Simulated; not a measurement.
Reactions of C2H8O2Sn (`C[O][SnH]([CH3])[OH]`).

Calculated with an electronic-structure code (gas phase, PBE0-D4/def2-TZVP geometries, no zero-point term in ΔE). CCSD(T)/CBS adds triple-zeta CCSD(T) − MP2 to the extrapolated MP2 energy (def2 sets, frozen cores). This one scheme is used for every species. Functionals use def2-TZVPP. def2 core potentials past Kr. For Ge, Se, Sn outer-core shells are correlated without core-valence functions, which leaves a few kJ/mol of doubt a bond. Scalar relativity is left out up to krypton. One conformer a species, not always the lowest.

```json
{"reaction": "`C[O][SnH]([CH3])[OH]` + H₂Se → `C[O][SnH]([CH3])[SeH]` + H₂O", "CCSD(T)/CBS(def2) (eV)": "-0.69"}
{"reaction": "`C[O][SnH]([CH3])[OH]` + `C=N` → `C=[N][SnH]([CH3])[OH]` + CH₃OH", "CCSD(T)/CBS(def2) (eV)": "?"}
{"reaction": "`C[O][SnH]([CH3])[OH]` + NH₃ → `C[O][SnH]([CH3])[NH2]` + H₂O", "CCSD(T)/CBS(def2) (eV)": "0.25"}
{"reaction": "`C[O][SnH]([CH3])[OH]` + H₂S → `[CH3][SnH]([OH])[SH]` + CH₃OH", "CCSD(T)/CBS(def2) (eV)": "?"}
{"reaction": "`C[O][SnH]([CH3])[OH]` → CH₃OH + `[CH3][Sn][OH]`", "CCSD(T)/CBS(def2) (eV)": "0.51"}
{"reaction": "`C[O][SnH]([CH3])[OH]` + `OCC(F)(F)F` → `C[O][SnH]([CH3])[O]CC(F)(F)F` + H₂O", "CCSD(T)/CBS(def2) (eV)": "-0.17"}
{"reaction": "`C[O][SnH]([CH3])[OH]` + `C[O][GeH]([OH])[OH]` → `C[O][GeH]([OH])[O]C` + `[CH3][SnH]([OH])[OH]`", "CCSD(T)/CBS(def2) (eV)": "-0.07"}
{"reaction": "`C[O][SnH]([CH3])[OH]` + H–F → `[CH3][SnH]([OH])[F]` + CH₃OH", "CCSD(T)/CBS(def2) (eV)": "?"}
{"reaction": "`C[O][SnH]([CH3])[OH]` + H₂ → `C[O][SnH2][OH]` + CH₄", "CCSD(T)/CBS(def2) (eV)": "-0.25"}
{"reaction": "`C[O][SnH]([CH3])[OH]` + `C=CC` → `C=C[CH2][SnH]([CH3])[O]C` + H₂O", "CCSD(T)/CBS(def2) (eV)": "0.38"}
```

Q: Fill in the missing values. (Best estimate.)

A: the program gave: `C[O][SnH]([CH3])[OH]` + `C=N` → `C=[N][SnH]([CH3])[OH]` + CH₃OH: +0.27 eV; `C[O][SnH]([CH3])[OH]` + H₂S → `[CH3][SnH]([OH])[SH]` + CH₃OH: -0.45 eV; `C[O][SnH]([CH3])[OH]` + H–F → `[CH3][SnH]([OH])[F]` + CH₃OH: -0.41 eV.

Largest T1 diagnostic: 0.016, for `[CH3][Sn][OH]`.

Wall times of runs on species here (2 to 19 atoms): PBE0-D4/def2-TZVPP single point (24 runs), 0.05 to 47 s each on 2 to 6 threads, plus one NVIDIA H100 GPU for 6 of the runs; PBE0-D4/def2-TZVP relaxation (24 runs), 0.15 s to 2.9 min each on 2 to 6 threads, plus one NVIDIA H100 GPU for 7 of the runs. They ran on various AMD EPYC, Arm Neoverse and Intel Xeon processors (where recorded). Some hosts and some GPUs were shared, so the times are rough. The program was a development build.
